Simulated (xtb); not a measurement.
Someone meant to run GFN2-xTB with ALPB(water) in xtb on C$_{3}$H$_{10}$Si, charge +1, doublet, geometry from GFN2-xTB (a state made from the parent by changing its charge; the spin is typed, not shown lowest).

The xtb input:
```
$ xtb mol.xyz --gfn 2 --chrg 1 --uhf 1 --alpb water --json

# file mol.xyz
14

Si   -0.09004045    0.19550955    0.40782768
C    -0.75572686    1.48807674
C     1.59996491   -0.20928248   -0.50392491
C    -0.68829051   -1.62051310    0.64814800
H    -0.23332220    0.83002552    1.72473783
H    -0.71155802    1.09867282   -1.87078784
H    -1.79130555    1.69404878   -0.59559516
H    -0.20264979    2.42342105   -0.81968458
H     2.16687217   -0.87585565    0.13653713
H     1.42900590   -0.67939526   -1.46720735
H     2.13212562    0.72584380   -0.63897701
H    -0.64059043   -2.17269530   -0.28685009
H    -1.72028968   -1.57954478    0.98942010
H    -0.10340694   -2.15134165    1.39533344
```

The log (banner, timings and long lists left out):

```
########################################################################
[ERROR] Program stopped due to fatal error
-2- reading geometry input 'mol.xyz' failed
-1- Error: Could not parse coordinates from xyz file
 --> mol.xyz:4:31
  |
4 | C    -0.75572686    1.48807674
  |                               ^ expected real value
  |
########################################################################
```

Q: What went wrong, and how is it mended?

A: The z coordinate of atom 2 was lost. The program stops before any SCF cycle: `-1- Error: Could not parse coordinates from xyz file`. Mend: give three coordinates.
```diff
-C    -0.75572686    1.48807674
+C     -0.75572686     1.48807674    -0.85697543
```
The mended run converges to -12.82253 Eh.
